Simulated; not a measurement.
Consider the substitution at a C–Si bond: `CC[SiH2][SiH2]F` + `[OH][GaH2]` → `CC[O][GaH2]` + `F[SiH2][SiH3]`.

Computed with an electronic-structure code on PBE0-D4/def2-TZVP structures; ΔE is electronic, products minus reactants. CCSD(T)/CBS is the MP2 limit (def2-TZVPP, def2-QZVPP) plus CCSD(T) − MP2 in def2-TZVPP, frozen cores. Functionals use def2-TZVPP. For Ga outer-core shells are correlated without core-valence functions, which leaves a few kJ/mol of doubt a bond. Scalar relativity is left out up to krypton. One conformer a species, not always the lowest.

Q: Is it downhill or uphill in electronic energy at CCSD(T)/CBS, and by how much? (An estimate is asked.)

A: Computed: Uphill: ΔE = +0.84 eV.

Q: What do these levels give: PBE-D4, B2PLYP, PBE0, MP2/def2-TZVPP, CCSD(T)/def2-TZVPP, MP2/def2-QZVPP? (An estimate is asked.)

A: the program gave: PBE-D4 0.80, B2PLYP 0.79, PBE0 0.82, MP2/def2-TZVPP 0.89, CCSD(T)/def2-TZVPP 0.81, MP2/def2-QZVPP 0.91 eV.

Largest T1 diagnostic among the species: 0.015.

In def2-TZVPP, CCSD(T) changes the Hartree–Fock value by +0.11 eV (the triples alone add +0.01 eV) and MP2 changes it by +0.20 eV.

Wall-clock times of runs on species here (5 to 14 atoms): PBE-D4/def2-TZVPP single point (4 runs), 1.4 to 3.3 s each; CCSD(T)/def2-TZVPP single point (4 runs), 13 s to 15 min each. They ran on 2 to 4 threads of Arm Neoverse V1 (where recorded). Some hosts were shared with other jobs. The program was a development build.
